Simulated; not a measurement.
Values are calculated unless marked as measured or tabulated.
Sn III, configuration [Kr] 4d9.75 5s2 4f0.25 (fractional occupations, a model configuration). Code: a radial shooting solver on a logarithmic mesh with Libxc functionals. Model: Dirac Kohn-Sham, B86b exchange with PBE correlation, spin-unpolarised, spherical densities, point nucleus; open shells fill j = l - 1/2 first.

Unscreened Slater integrals over Kohn-Sham orbitals (eV). Large and small components are both included. Empty in this configuration: 4f7/2.

\begin{tabular}{lr}
integral & value \\ \hline
F0(4f5/2,4f5/2) & 4.0030 \\
F2(4f5/2,4f5/2) & 2.0671 \\
F4(4f5/2,4f5/2) & 1.3422 \\
F0(4f5/2,5s1/2) & 5.1564 \\
G3(4f5/2,5s1/2) & 0.56666 \\
F0(4f5/2,4d5/2) & 5.2754 \\
F2(4f5/2,4d5/2) & 0.51622 \\
F4(4f5/2,4d5/2) & 0.16691 \\
G1(4f5/2,4d5/2) & 0.22615 \\
G3(4f5/2,4d5/2) & 0.12691 \\
G5(4f5/2,4d5/2) & 0.086023 \\
F0(4f5/2,4d3/2) & 5.2764 \\
F2(4f5/2,4d3/2) & 0.50643 \\
G1(4f5/2,4d3/2) & 0.21959 \\
G3(4f5/2,4d3/2) & 0.12327 \\
F0(4f5/2,4f7/2) & 4.0025 \\
F2(4f5/2,4f7/2) & 2.0671 \\
F4(4f5/2,4f7/2) & 1.3422 \\
G2(4f5/2,4f7/2) & 2.0670 \\
G4(4f5/2,4f7/2) & 1.3422 \\
G6(4f5/2,4f7/2) & 0.98073 \\
F0(5s1/2,5s1/2) & 11.245 \\
F0(5s1/2,4d5/2) & 13.683 \\
G2(5s1/2,4d5/2) & 1.9613 \\
F0(5s1/2,4d3/2) & 13.708 \\
G2(5s1/2,4d3/2) & 1.8976 \\
F0(5s1/2,4f7/2) & 5.1545 \\
G3(5s1/2,4f7/2) & 0.56574 \\
F0(4d5/2,4d5/2) & 22.646 \\
F2(4d5/2,4d5/2) & 11.364 \\
F4(4d5/2,4d5/2) & 7.4799 \\
F0(4d5/2,4d3/2) & 22.785 \\
F2(4d5/2,4d3/2) & 11.432 \\
G2(4d5/2,4d3/2) & 11.424 \\
G4(4d5/2,4d3/2) & 7.5211 \\
F0(4d5/2,4f7/2) & 5.2729 \\
F2(4d5/2,4f7/2) & 0.51516 \\
F4(4d5/2,4f7/2) & 0.16632 \\
G1(4d5/2,4f7/2) & 0.22508 \\
G3(4d5/2,4f7/2) & 0.12632 \\
G5(4d5/2,4f7/2) & 0.085627 \\
F0(4d3/2,4d3/2) & 22.927 \\
F2(4d3/2,4d3/2) & 11.505 \\
F0(4d3/2,4f7/2) & 5.2739 \\
F2(4d3/2,4f7/2) & 0.50537 \\
G3(4d3/2,4f7/2) & 0.12261 \\
G5(4d3/2,4f7/2) & 0.083119 \\
F0(4f7/2,4f7/2) & 4.0019 \\
F2(4f7/2,4f7/2) & 2.0671 \\
F4(4f7/2,4f7/2) & 1.3422 \\
F6(4f7/2,4f7/2) & 0.98079 \\
\end{tabular}

Cost: the run behind this took 0.17 s (wall time) on one thread (processor not recorded).
